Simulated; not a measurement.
The praseodymium ion Pr32+, 27 electrons, occupied as [Ar] 3d9 (the NIST ground configuration). Method: scalar-relativistic Kohn-Sham, r2SCAN, spin-polarised, spherical densities, finite nucleus; open shells are filled with parallel spins first (spin-orbit coupling, left out, can overturn this in heavy ions); meta-GGA in the generalised Kohn-Sham scheme; Fermi nuclear charge, rms radius 4.8919 fm; computed with a radial shooting solver on a logarithmic mesh with Libxc functionals.

Unscreened Slater integrals over Kohn-Sham orbitals (cm^-1). They are taken over the spin-up orbitals. Empty in this configuration: 4s.

integral,value
"F0(3d,3d)",839000
"F2(3d,3d)",427690
"F4(3d,3d)",275190
"F0(3d,3p)",785550
"F2(3d,3p)",379500
"G1(3d,3p)",417790
"G3(3d,3p)",275150
"F0(3d,3s)",778780
"G2(3d,3s)",318360
"F0(3d,4s)",462420
"G2(3d,4s)",43961
"F0(3p,3p)",753770
"F2(3p,3p)",379680
"F0(3p,3s)",747330
"G1(3p,3s)",488820
"F0(3p,4s)",454600
"G1(3p,4s)",46202
"F0(3s,3s)",742590
"F0(3s,4s)",453230
"G0(3s,4s)",34999
"F0(4s,4s)",368100

Derived for the open shells (J is the average intra-shell exchange parameter used in DFT+U). 3d: Racah B = F2/49 - 5 F4/441 = 5608 cm^-1, C = 35 F4/441 = 21840 cm^-1, C/B = 3.89, F4/F2 = 0.643, J = (F2 + F4)/14 = 50210 cm^-1.

Time and hardware: the calculation behind this needed 0.12 s of wall time on one thread (processor not recorded).
